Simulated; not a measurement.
Geometry (Å), basis def2-TZVP:
```xyz
3

As     0.24956     0.02557     0.01670
As    -1.88876     0.00416    -0.00292
H      1.59869     0.00599    -0.03201
```

Output of a run of the program:

```
WARN dft: RAYON_NUM_THREADS=1 ignored (pool sized by the plan → 1); use --threads N
Functional definition: B3LYP
integrals: 0.04 GiB planned
876 factors; their error is unknown
mean field: 0.35 GiB planned
mean field evaluation 1: about -121689.3684 eV, gradient 2.3e1 eV
mean field evaluation 2: about -121679.3583 eV, gradient 5.7e1 eV
mean field evaluation 4: about -121691.0822 eV, gradient 2.4e0 eV
mean field evaluation 8: about -121691.4971 eV, gradient 4.4e-1 eV
mean field evaluation 16: about -121691.4972 eV, gradient 3.4e-5 eV
mean field -121691.49720449 eV, -4472.0800368057 hartree, gradient 3.4e-5 eV, S^2 0.000000; 0 other end points of the search recorded, 0 dependent functions left out
the calculation of the forces begins
reference -121691.49738815 eV, -4472.0800435551 hartree; 33, 33 occupied and 69, 69 virtual orbitals, 876 factors
relax step   1: F+E_penalty+E_count = -121691.62239256 eV  Δ(F+E_penalty+E_count) = +0.000e0 eV  max|allowed force component| = 5.670e0 eV/Å  Δτ_max = 0.0000 Å  (28 SCF iters, accepted)
these checks for a lower state are left out or cut short: starts, cluster_reference, orbital_swaps, neighbouring_geometries, increment
integrals: 0.04 GiB planned
876 factors; their error is unknown
mean field: 0.35 GiB planned
mean field -121691.78890351 eV, -4472.0907565470 hartree, gradient 2.2e-5 eV, S^2 0.000000; 0 other end points of the search recorded, 0 dependent functions left out
the calculation of the forces begins
reference -121691.78908797 eV, -4472.0907633258 hartree; 33, 33 occupied and 69, 69 virtual orbitals, 876 factors
relax step   2: F+E_penalty+E_count = -121691.91404546 eV  Δ(F+E_penalty+E_count) = -2.917e-1 eV  max|allowed force component| = 1.134e0 eV/Å  Δτ_max = 0.0594 Å  (31 SCF iters, accepted)
these checks for a lower state are left out or cut short: starts, cluster_reference, orbital_swaps, neighbouring_geometries, increment
integrals: 0.04 GiB planned
876 factors; their error is unknown
mean field: 0.35 GiB planned
mean field evaluation 32: about -121691.8250 eV, gradient 2.3e-5 eV
mean field -121691.82502434 eV, -4472.0920839630 hartree, gradient 2.3e-5 eV, S^2 0.000000; 0 other end points of the search recorded, 0 dependent functions left out
the calculation of the forces begins
reference -121691.82520980 eV, -4472.0920907784 hartree; 33, 33 occupied and 69, 69 virtual orbitals, 876 factors
relax step   3: F+E_penalty+E_count = -121691.94937702 eV  Δ(F+E_penalty+E_count) = -3.533e-2 eV  max|allowed force component| = 2.102e-1 eV/Å  Δτ_max = 0.0385 Å  (32 SCF iters, accepted)
these checks for a lower state are left out or cut short: starts, cluster_reference, orbital_swaps, neighbouring_geometries, increment
integrals: 0.04 GiB planned
876 factors; their error is unknown
mean field: 0.35 GiB planned
mean field -121691.82583998 eV, -4472.0921139371 hartree, gradient 2.0e-5 eV, S^2 0.000000; 0 other end points of the search recorded, 0 dependent functions left out
the calculation of the forces begins
reference -121691.82602551 eV, -4472.0921207551 hartree; 33, 33 occupied and 69, 69 virtual orbitals, 876 factors
relax step   4: F+E_penalty+E_count = -121691.95012608 eV  Δ(F+E_penalty+E_count) = -7.491e-4 eV  max|allowed force component| = 6.886e-3 eV/Å  Δτ_max = 0.0052 Å  (34 SCF iters, accepted)
these checks for a lower state are left out or cut short: starts, cluster_reference, orbital_swaps, neighbouring_geometries, increment
integrals: 0.04 GiB planned
876 factors; their error is unknown
mean field: 0.35 GiB planned
mean field -121691.82589529 eV, -4472.0921159699 hartree, gradient 2.0e-5 eV, S^2 0.000000; 0 other end points of the search recorded, 0 dependent functions left out
the calculation of the forces begins
reference -121691.82608075 eV, -4472.0921227854 hartree; 33, 33 occupied and 69, 69 virtual orbitals, 876 factors
relax step   5: F+E_penalty+E_count = -121691.95019833 eV  Δ(F+E_penalty+E_count) = -7.225e-5 eV  max|allowed force component| = 1.378e-2 eV/Å  Δτ_max = 0.0062 Å  (33 SCF iters, accepted)
these checks for a lower state are left out or cut short: starts, cluster_reference, orbital_swaps, neighbouring_geometries, increment
integrals: 0.04 GiB planned
876 factors; their error is unknown
[...]
reference -121691.85473415 eV, -4472.0931757781 hartree; 33, 33 occupied and 69, 69 virtual orbitals, 876 factors
relax step   8: F+E_penalty+E_count = -121691.98053293 eV  Δ(F+E_penalty+E_count) = -2.192e-2 eV  max|allowed force component| = 1.589e-1 eV/Å  Δτ_max = 0.1596 Å  (38 SCF iters, accepted)
these checks for a lower state are left out or cut short: starts, cluster_reference, orbital_swaps, neighbouring_geometries, increment
integrals: 0.04 GiB planned
876 factors; their error is unknown
mean field: 0.35 GiB planned
mean field -121691.85928876 eV, -4472.0933431572 hartree, gradient 1.5e-5 eV, S^2 0.000000; 0 other end points of the search recorded, 0 dependent functions left out
the calculation of the forces begins
reference -121691.85947105 eV, -4472.0933498562 hartree; 33, 33 occupied and 69, 69 virtual orbitals, 876 factors
relax step   9: F+E_penalty+E_count = -121691.98543312 eV  Δ(F+E_penalty+E_count) = -4.900e-3 eV  max|allowed force component| = 1.321e-1 eV/Å  Δτ_max = 0.0227 Å  (34 SCF iters, accepted)
these checks for a lower state are left out or cut short: starts, cluster_reference, orbital_swaps, neighbouring_geometries, increment
integrals: 0.04 GiB planned
876 factors; their error is unknown
mean field: 0.35 GiB planned
mean field -121691.86473330 eV, -4472.0935432403 hartree, gradient 1.8e-5 eV, S^2 0.000000; 0 other end points of the search recorded, 0 dependent functions left out
the calculation of the forces begins
reference -121691.86491563 eV, -4472.0935499407 hartree; 33, 33 occupied and 69, 69 virtual orbitals, 876 factors
relax step  10: F+E_penalty+E_count = -121691.99113549 eV  Δ(F+E_penalty+E_count) = -5.702e-3 eV  max|allowed force component| = 1.441e-1 eV/Å  Δτ_max = 0.0254 Å  (33 SCF iters, accepted)
these checks for a lower state are left out or cut short: starts, cluster_reference, orbital_swaps, neighbouring_geometries, increment
integrals: 0.04 GiB planned
876 factors; their error is unknown
mean field: 0.35 GiB planned
mean field evaluation 96: about -121691.9091 eV, gradient 3.0e-4 eV
mean field -121691.90911308 eV, -4472.0951741673 hartree, gradient 8.8e-6 eV, S^2 0.000000; 0 other end points of the search recorded, 0 dependent functions left out
the calculation of the forces begins
reference -121691.90929506 eV, -4472.0951808547 hartree; 33, 33 occupied and 69, 69 virtual orbitals, 876 factors
relax step  11: F+E_penalty+E_count = -121692.03733191 eV  Δ(F+E_penalty+E_count) = -4.620e-2 eV  max|allowed force component| = 5.882e-1 eV/Å  Δτ_max = 0.1948 Å  (38 SCF iters, accepted)
these checks for a lower state are left out or cut short: starts, cluster_reference, orbital_swaps, neighbouring_geometries, increment
integrals: 0.04 GiB planned
876 factors; their error is unknown
mean field: 0.35 GiB planned
mean field -121691.98520178 eV, -4472.0979703754 hartree, gradient 9.4e-6 eV, S^2 0.000000; 0 other end points of the search recorded, 0 dependent functions left out
the calculation of the forces begins
reference -121691.98538436 eV, -4472.0979770848 hartree; 33, 33 occupied and 69, 69 virtual orbitals, 876 factors
relax step  12: F+E_penalty+E_count = -121692.11617746 eV  Δ(F+E_penalty+E_count) = -7.885e-2 eV  max|allowed force component| = 5.827e-1 eV/Å  Δτ_max = 0.1910 Å  (37 SCF iters, accepted)
these checks for a lower state are left out or cut short: starts, cluster_reference, orbital_swaps, neighbouring_geometries, increment
integrals: 0.04 GiB planned
876 factors; their error is unknown
mean field: 0.36 GiB planned
mean field -121692.08378912 eV, -4472.1015933932 hartree, gradient 1.9e-5 eV, S^2 0.000000; 0 other end points of the search recorded, 0 dependent functions left out
the calculation of the forces begins
reference -121692.08396930 eV, -4472.1016000148 hartree; 33, 33 occupied and 69, 69 virtual orbitals, 876 factors
relax step  13: F+E_penalty+E_count = -121692.21693030 eV  Δ(F+E_penalty+E_count) = -1.008e-1 eV  max|allowed force component| = 4.812e-1 eV/Å  Δτ_max = 0.1957 Å  (38 SCF iters, accepted)
these checks for a lower state are left out or cut short: starts, cluster_reference, orbital_swaps, neighbouring_geometries, increment
integrals: 0.04 GiB planned
876 factors; their error is unknown
mean field: 0.36 GiB planned
mean field -121692.21894508 eV, -4472.1065602831 hartree, gradient 1.4e-5 eV, S^2 0.000000; 0 other end points of the search recorded, 0 dependent functions left out
the calculation of the forces begins
reference -121692.21912405 eV, -4472.1065668600 hartree; 33, 33 occupied and 69, 69 virtual orbitals, 876 factors
relax step  14: F+E_penalty+E_count = -121692.35312620 eV  Δ(F+E_penalty+E_count) = -1.362e-1 eV  max|allowed force component| = 7.426e-1 eV/Å  Δτ_max = 0.1955 Å  (38 SCF iters, accepted)
these checks for a lower state are left out or cut short: starts, cluster_reference, orbital_swaps, neighbouring_geometries, increment
integrals: 0.04 GiB planned
876 factors; their error is unknown
mean field: 0.36 GiB planned
mean field evaluation 128: about -121691.6704 eV, gradient 9.4e0 eV
mean field -121692.42321620 eV, -4472.1140671084 hartree, gradient 7.7e-6 eV, S^2 0.000000; 0 other end points of the search recorded, 0 dependent functions left out
the calculation of the forces begins
reference -121692.42339520 eV, -4472.1140736865 hartree; 33, 33 occupied and 69, 69 virtual orbitals, 876 factors
relax step  15: F+E_penalty+E_count = -121692.55579523 eV  Δ(F+E_penalty+E_count) = -2.027e-1 eV  max|allowed force component| = 8.070e-1 eV/Å  Δτ_max = 0.1956 Å  (36 SCF iters, accepted)
these checks for a lower state are left out or cut short: starts, cluster_reference, orbital_swaps, neighbouring_geometries, increment
integrals: 0.04 GiB planned
876 factors; their error is unknown
mean field: 0.36 GiB planned
mean field -121692.30905733 eV, -4472.1098718471 hartree, gradient 5.4e-6 eV, S^2 0.000000; 0 other end points of the search recorded, 0 dependent functions left out
the calculation of the forces begins
reference -121692.30923582 eV, -4472.1098784067 hartree; 33, 33 occupied and 69, 69 virtual orbitals, 876 factors
relax step  16: F+E_penalty+E_count = -121692.44127903 eV  Δ(F+E_penalty+E_count) = +1.145e-1 eV  max|allowed force component| = 2.557e0 eV/Å  Δτ_max = 0.1981 Å  (36 SCF iters, rejected (line search))
these checks for a lower state are left out or cut short: starts, cluster_reference, orbital_swaps, neighbouring_geometries, increment
integrals: 0.04 GiB planned
876 factors; their error is unknown
mean field: 0.36 GiB planned
mean field -121692.48255614 eV, -4472.1162478110 hartree, gradient 8.1e-6 eV, S^2 0.000000; 0 other end points of the search recorded, 0 dependent functions left out
the calculation of the forces begins
reference -121692.48273443 eV, -4472.1162543628 hartree; 33, 33 occupied and 69, 69 virtual orbitals, 876 factors
relax step  17: F+E_penalty+E_count = -121692.61471919 eV  Δ(F+E_penalty+E_count) = -5.892e-2 eV  max|allowed force component| = 2.158e-1 eV/Å  Δτ_max = 0.0901 Å  (31 SCF iters, accepted)
these checks for a lower state are left out or cut short: starts, cluster_reference, orbital_swaps, neighbouring_geometries, increment
integrals: 0.04 GiB planned
876 factors; their error is unknown
mean field: 0.36 GiB planned
mean field evaluation 160: about -121692.4846 eV, gradient 3.5e-6 eV
mean field -121692.48462943 eV, -4472.1163240028 hartree, gradient 3.5e-6 eV, S^2 0.000000; 0 other end points of the search recorded, 0 dependent functions left out
the calculation of the forces begins
reference -121692.48480835 eV, -4472.1163305780 hartree; 33, 33 occupied and 69, 69 virtual orbitals, 876 factors
relax step  18: F+E_penalty+E_count = -121692.61673133 eV  Δ(F+E_penalty+E_count) = -2.012e-3 eV  max|allowed force component| = 8.246e-2 eV/Å  Δτ_max = 0.0206 Å  (33 SCF iters, accepted)
these checks for a lower state are left out or cut short: starts, cluster_reference, orbital_swaps, neighbouring_geometries, increment
integrals: 0.04 GiB planned
876 factors; their error is unknown
mean field: 0.36 GiB planned
mean field -121692.48535169 eV, -4472.1163505454 hartree, gradient 6.8e-6 eV, S^2 0.000000; 0 other end points of the search recorded, 0 dependent functions left out
the calculation of the forces begins
reference -121692.48553040 eV, -4472.1163571130 hartree; 33, 33 occupied and 69, 69 virtual orbitals, 876 factors
relax step  19: F+E_penalty+E_count = -121692.61747184 eV  Δ(F+E_penalty+E_count) = -7.405e-4 eV  max|allowed force component| = 3.038e-3 eV/Å  Δτ_max = 0.0085 Å  (32 SCF iters, accepted)
these checks for a lower state are left out or cut short: starts, cluster_reference, orbital_swaps, neighbouring_geometries, increment
integrals: 0.04 GiB planned
876 factors; their error is unknown
mean field: 0.36 GiB planned
mean field -121692.48535318 eV, -4472.1163506002 hartree, gradient 6.5e-6 eV, S^2 0.000000; 0 other end points of the search recorded, 0 dependent functions left out
the calculation of the forces begins
reference -121692.48553190 eV, -4472.1163571681 hartree; 33, 33 occupied and 69, 69 virtual orbitals, 876 factors
relax step  20: F+E_penalty+E_count = -121692.61747262 eV  Δ(F+E_penalty+E_count) = -7.812e-7 eV  max|allowed force component| = 1.025e-3 eV/Å  Δτ_max = 0.0003 Å  (33 SCF iters, accepted)
integrals: 0.04 GiB planned
876 factors; their error is unknown
mean field: 0.36 GiB planned
mean field evaluation 192: about -121692.4851 eV, gradient 3.0e-1 eV
mean field -121692.48535318 eV, -4472.1163506002 hartree, gradient 6.5e-6 eV, S^2 0.000000; 1 other end points of the search recorded, 0 dependent functions left out
the calculation of the forces begins
reference -121692.48553190 eV, -4472.1163571681 hartree; 33, 33 occupied and 69, 69 virtual orbitals, 876 factors
Total energy: -121692.61765134 eV, -4472.1212124679 hartree
Atom 0 at     0.422092     0.534325     0.954605 Å, force    -0.001025    -0.000382    -0.000696 eV/Å
Atom 1 at    -1.092857    -0.215919    -0.416753 Å, force     0.000699     0.000505     0.000926 eV/Å
Atom 2 at     0.630249    -0.282684    -0.556083 Å, force     0.000326    -0.000123    -0.000230 eV/Å
Dipole moment:     0.002479    -0.001132    -0.002114 e Å
```

**Question.** Write an input that produces this run.

**Answer.** One answer among several that fit: 
Input:
```yaml
crystal:
  periodic: [false, false, false]
  atoms:
    - {symbol: As, position_ang: [0.24955570, 0.02556884, 0.01670369]}
    - {symbol: As, position_ang: [-1.88876079, 0.00416358, -0.00292369]}
    - {symbol: H, position_ang: [1.59869007, 0.00598843, -0.03201129]}
basis:
  gaussian:
    orbitals: def2-TZVP
hamiltonian:
  xc: b3lyp
  dispersion: d3bj
total_charge: 1
relax: {f_tol: 0.002, max_steps: 150}
```
